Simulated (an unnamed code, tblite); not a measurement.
Cost and result up the ladder for [OsCp(CO)2(PF3)]+ (C7H5F3O2OsP⁺) (19 atoms). Total charge 1; singlet. Geometry: PBE-D4/def2-SVP.

Cartesian coordinates in Å:
```
Os 0.2918 -0.1073 -0.3842
C -0.3546 0.8732 1.5876
C 0.9863 0.3977 1.7439
C 0.9869 -1.0348 1.5841
C -0.3797 -1.4448 1.3573
C -1.2056 -0.2782 1.3508
H -0.6866 1.9156 1.6756
H 1.8681 1.0210 1.9450
H 1.8551 -1.6981 1.6844
H -0.7263 -2.4773 1.2152
H -2.2965 -0.2624 1.2269
C 0.3991 -1.5700 -1.6247
O 0.4602 -2.4967 -2.3070
C 1.8258 0.7144 -1.1969
O 2.7753 1.2146 -1.6163
P -1.0987 1.0285 -1.7502
F -2.5099 0.3669 -2.0482
F -0.6220 1.3860 -3.2170
F -1.5685 2.4517 -1.2264
```

The unnamed code on 6 threads of Intel Xeon on a shared host; xTB runs through tblite. Times are rough, summed over both states, and most runs start from the orbitals of an earlier one. PBE0-D4/def2-SVP serves as the yardstick here, not as an exact answer. The other state is a doublet.

In the def2 sets Os takes a core potential; there is no spin–orbit coupling. The xTB rows come from tblite.

Raw xTB energies of ions are shifted by several eV.

```tsv
level	functions	wall time	vertical IE (eV)	difference from PBE0-D4/def2-SVP (eV)
GFN1-xTB	76	–	19.91	5.86
GFN2-xTB	71	–	17.96	3.90
PBE-D4/def2-SVP	243	22 s	13.79	-0.27
PBE0-D4/def2-SVP	243	63 s	14.05	0.00
```
